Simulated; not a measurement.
Gas-phase electronic energies from the program, PBE0-D4/def2-TZVP geometries. CCSD(T)/CBS is the MP2 limit (def2-TZVPP, def2-QZVPP) plus CCSD(T) − MP2 in def2-TZVPP, frozen cores. This one scheme is used for every species. DFT in def2-TZVPP. Each species was taken in one conformer, which may not be the lowest.

`C[Si]C(C)C` + NH₃ → `CC(C)[Si]N` + CH₄  (ligand exchange at the Si–C bond)

| level | ΔE (kJ/mol) |
| --- | --- |
| B2PLYP | -134.7 |
| CCSD(T)/def2-TZVPP | -127.4 |

Question: What does CCSD(T)/CBS give? (Best estimate.)

Answer: the program gave: -127.3 kJ/mol. The listed levels differ from it by -7.4, -0.1 kJ/mol.

Largest T1 diagnostic among the species: 0.012.

Leaving LDA and LC-ωPBE aside and taking each functional with its dispersion term where it has one, the values, not all of them listed here, spread over 10.3 kJ/mol, from CAM-B3LYP-D4 to revPBE-D4. LDA lies −3.5 kJ/mol from PBE without D4. In def2-TZVPP, CCSD(T) changes the Hartree–Fock value by +6.9 kJ/mol (the triples alone add −0.3 kJ/mol) and MP2 changes it by +3.6 kJ/mol.

CCSD(T)/CBS has its own doubt, a few kJ/mol and more with outer-core shells, so smaller differences from it don't rank the levels.

Wall-clock times of runs on species here (4 to 15 atoms): revPBE-D4/def2-TZVPP single point (4 runs), 0.25 to 3 s each; CCSD(T)/def2-TZVPP single point (4 runs), 0.55 s to 18 min each. They ran on 2 to 4 threads of various AMD EPYC and Arm Neoverse processors (where recorded). Some hosts were shared with other jobs. The program was a development build.
